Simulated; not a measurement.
Coulomb parameter of the 5f shell of the thorium ion Th2+ in the model configuration [Rn] 5f1 6d1, as a second difference U = [E(n + 1) + E(n - 1) - 2 E(n)] / (1)^2 with all orbitals relaxed. "Bare": the charge of the atom changes with n. "Screened": the 6d shell takes up the change at fixed total charge, which measures U(5f,5f) + U(6d,6d) - 2 U(5f,6d). Calculated with a radial shooting solver on a logarithmic mesh with Libxc functionals: scalar-relativistic Kohn-Sham, PBE, spin-unpolarised, spherical densities, finite nucleus; Fermi nuclear charge, rms radius 5.7848 fm.

case         configuration  E - E(n) (eV)
start         [Rn] 5f1 6d1          0.000
bare +1       [Rn] 5f2 6d1         -8.598
bare -1           [Rn] 6d1         19.691
screened +1       [Rn] 5f2          0.747
screened -1       [Rn] 6d2          0.870

U(bare) = 11.093 eV, U(screened by 6d) = 1.617 eV, against the Slater integral F0(5f,5f) = 15.125 eV with frozen orbitals.

Cost: 5 timed runs behind this needed 0.17 to 0.2 s of wall time each (median 0.18 s), on one thread (processor not recorded).
